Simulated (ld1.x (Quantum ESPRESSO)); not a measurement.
Building the PAW potential for berkelium (LDA (PZ), scalar-relativistic).

Bk (Z = 97), PAW, made with ld1.x (Quantum ESPRESSO) 7.5 (LDA (PZ), scalar-relativistic). Core [Xe] 4f14 5d10 5f8, reference 6s2 6p6 6d1 7s2 7p0. Waves: 6s (bound): rcut 1.80, rcutus 2.45 bohr; 7s (bound): rcut 1.80, rcutus 2.45 bohr; 6p (bound): rcut 3.10, rcutus 3.55 bohr; 7p (bound, empty): rcut 3.10, rcutus 3.55 bohr; 6d (bound): rcut 3.65, rcutus 3.95 bohr; 6d channel at 0.35 Ry: rcut 3.65, rcutus 3.95 bohr. Local part: all-electron potential smoothed inside 2.40 bohr (lloc = -1). Core correction: Bessel-smoothed model core, default radius (core density twice the valence density). Augmentation charge: PSQ, inside the norm-conserving radii.

All-electron outer shells of the reference configuration (LDA (PZ), scalar-relativistic, ld1.x):

```json
{"shell": "5d", "level (eV)": "-126.35", "outermost node (bohr)": "0.39", "outermost maximum (bohr)": "0.71"}
{"shell": "6s", "level (eV)": "-58.31", "outermost node (bohr)": "0.70", "outermost maximum (bohr)": "1.21"}
{"shell": "6p", "level (eV)": "-26.69", "outermost node (bohr)": "0.80", "outermost maximum (bohr)": "1.46"}
{"shell": "5f", "level (eV)": "-7.69", "outermost node (bohr)": "0.39", "outermost maximum (bohr)": "0.89"}
{"shell": "7s", "level (eV)": "-4.79", "outermost node (bohr)": "1.57", "outermost maximum (bohr)": "3.16"}
{"shell": "6d", "level (eV)": "-2.09", "outermost node (bohr)": "0.96", "outermost maximum (bohr)": "2.23"}
{"shell": "7p", "level (eV)": "-1.18", "outermost node (bohr)": "2.03", "outermost maximum (bohr)": "4.71"}
```

Calculated quality:

```json
{
  "Configuration tests": "test run stopped at test 8 of 9 (negative rho), 2 before it not solved; not counted: 6s2 6p6 6d0 7s0 7p0 (solver errors, printed error -458 eV); 6s2 6p5 6d1 7s2 7p0 (solver errors, printed error -3.7 eV)",
  "Lowest eigenvalue of the overlap operator": "-2.39 (d channel); it is negative, so in a basis up to 400 Ry S is not positive definite and the file is unfit for use",
  "Density cutoff estimated by the generator": "97 Ry"
}
```

The ghost test of this file was not conclusive. Its overlap operator is not positive definite in a basis up to 400 Ry (lowest eigenvalue d -2.39), so the file is unfit for use: the generalised eigenproblem breaks down once the basis is large enough, and its test numbers describe a broken file.

Generation and tests took about 3.9 s on one core of a shared server CPU.
